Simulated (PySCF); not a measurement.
Species: C2H4BBrF2.
Bonds: F1–B2, B2–F3, B2–C4, C4–C5, C5–Br6. Hydrogens: H7, H8 on C4; H9, H10 on C5.

Level of theory: PBE0-D3(BJ)/def2-SVP geometry optimisation, gas phase in PySCF 2.14.0.

Problem. Give the optimised bond lengths and angles.

Solution. 
```
         bond  length (bohr)
 F1–B2, B2–F3          2.495
        B2–C4          2.961
        C4–C5          2.855
       C5–Br6          3.682
 C4–H7, C4–H8          2.087
C5–H9, C5–H10          2.074
```

Bonds in one row agree within 0.02 bohr and their mean is given. A selection of angles:
```
    angle  degrees
 F1–B2–F3    116.5
 F1–B2–C4    122.5
 F3–B2–C4    121.0
 B2–C4–C5    114.6
 B2–C4–H7    108.4
 C5–C4–H7    111.1
 H7–C4–H8    104.6
C4–C5–Br6    112.3
 C4–C5–H9    112.2
Br6–C5–H9    105.5
H9–C5–H10    108.3
```

Dihedral angles: F1–B2–C4–C5 8° (synperiplanar); B2–C4–C5–Br6 -179° (antiperiplanar). The mirror-image conformer, all signs reversed, is as good.

B2 (three-coordinate boron) is planar (angles 122.5°, 121.0° and 116.5°, sum 360.0°, 0.00 Å off the plane of its three neighbours).

Point group: near Cs, missed by 0.29 Å at most; the miss may be what the optimiser left on a soft mode. Stationary, but not proved a minimum. The numbers are those of one conformer.

Run time: the PBE0-D3(BJ)/def2-SVP geometry optimisation behind this (10 atoms in its input) took 35 s on one thread of Arm Neoverse V2, with a peak memory of 0.47 GiB. The host was shared with other jobs.
